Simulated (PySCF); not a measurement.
Sb(Cl)2(Me) (CH3Cl2Sb), SMILES [CH3][Sb]([Cl])[Cl]. Atoms are numbered in the order given.

```xyz
7

Sb    -0.4767     0.3226     0.0000
Cl     0.3771    -0.9659     1.8422
Cl     0.3771    -0.9659    -1.8422
C      1.1862     1.7461     0.0000
H      1.7913     1.5637    -0.9078
H      1.7913     1.5637     0.9078
H      0.7911     2.7810     0.0000
```

Geometry: PBE-D3(BJ)/def2-SVP. The geometry has at least one imaginary mode, so it is a saddle point at that level. The structure was generated by enumeration; whether it is a known compound was not checked. The def2 effective core potentials stand for the cores of Sb; spin–orbit coupling is left out.

Method: PySCF with PBE-D3(BJ)/def2-SVP.

Frequencies are harmonic and unscaled.

Computed vibrational spectrum:
```csv
mode,ν (cm⁻¹),IR (km/mol),moving atoms (share of kinetic energy)
1,101i,0.0,H 99 %
2,110,1.8,"Cl 84 %, Sb 13 %"
3,155,0.3,"C 47 %, Cl 24 %, H 23 %"
4,166,4.1,"C 35 %, Cl 27 %, Sb 20 %, H 19 %"
5,343,55.6,"Cl 75 %, Sb 25 %"
6,350,25.9,"Cl 79 %, Sb 21 %"
7,492,19.1,"C 72 %, H 17 %, Sb 11 %"
8,717,6.0,"H 84 %, C 15 %"
9,733,8.9,"H 83 %, C 16 %"
10,1145,3.3,"H 83 %, C 17 %"
11,1367,7.5,H 95 %
12,1378,6.8,H 95 %
13,2985,1.4,H 98 %
14,3108,1.2,"H 90 %, C 10 %"
15,3123,0.0,"H 90 %, C 10 %"
```
